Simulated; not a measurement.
Species: Ds. Configuration: [Rn] 5f14 6d9 7s1 (a chosen configuration; the ground configuration is not known). All-electron calculation, Dirac Kohn-Sham, PBE, spin-unpolarised, spherical densities, finite nucleus; open shells fill j = l - 1/2 first; Fermi nuclear charge, rms radius 6.05 fm (estimated from 0.836 A^(1/3) + 0.57 fm). Program: a radial shooting solver on a logarithmic mesh with Libxc functionals.

Radial electron density D(r) = 4 pi r^2 rho(r):

| r (bohr) | D(r) (e/bohr) |
|---|---|
| 0.002559 | 146.8 |
| 0.002979 | 160.8 |
| 0.003496 | 174.2 |
| 0.004102 | 185.2 |
| 0.004776 | 192.5 |
| 0.005604 | 196.2 |
| 0.006524 | 195.4 |
| 0.007656 | 190.4 |
| 0.008913 | 182.6 |
| 0.01046 | 173.6 |
| 0.01218 | 166.8 |
| 0.01429 | 164.8 |
| 0.01664 | 169.9 |
| 0.01952 | 182.7 |
| 0.02273 | 199.1 |
| 0.02667 | 214.8 |
| 0.0313 | 222.1 |
| 0.03644 | 217.2 |
| 0.04276 | 202.2 |
| 0.04978 | 187.8 |
| 0.05841 | 184.3 |
| 0.068 | 196.6 |
| 0.0798 | 216.8 |
| 0.0929 | 225.0 |
| 0.109 | 209.4 |
| 0.1269 | 179.2 |
| 0.1489 | 156.3 |
| 0.1748 | 159.0 |
| 0.2035 | 172.7 |
| 0.2388 | 169.5 |
| 0.278 | 139.0 |
| 0.3262 | 97.61 |
| 0.3798 | 74.04 |
| 0.4457 | 69.98 |
| 0.5188 | 70.94 |
| 0.6088 | 64.03 |
| 0.7088 | 50.94 |
| 0.8318 | 37.27 |
| 0.9683 | 27.64 |
| 1.136 | 20.47 |
| 1.333 | 14.99 |
| 1.552 | 10.84 |
| 1.822 | 7.442 |
| 2.121 | 5.026 |
| 2.489 | 3.154 |
| 2.897 | 1.884 |
| 3.4 | 0.9899 |
| 3.958 | 0.4785 |
| 4.645 | 0.1940 |
| 5.407 | 0.07078 |
| 6.346 | 0.02028 |
| 7.387 | 0.005022 |
| 8.669 | 0.0009047 |

D(r) has 5 maxima, at r = 0.00588, 0.0318, 0.0914, 0.217, 0.502 bohr, and minima at 0.0138, 0.0557, 0.158, 0.428 bohr, inside which lie 2.23, 10.56, 30.23, 63.50 electrons.

Run time: the run behind this took 0.22 s on one thread (processor not recorded).
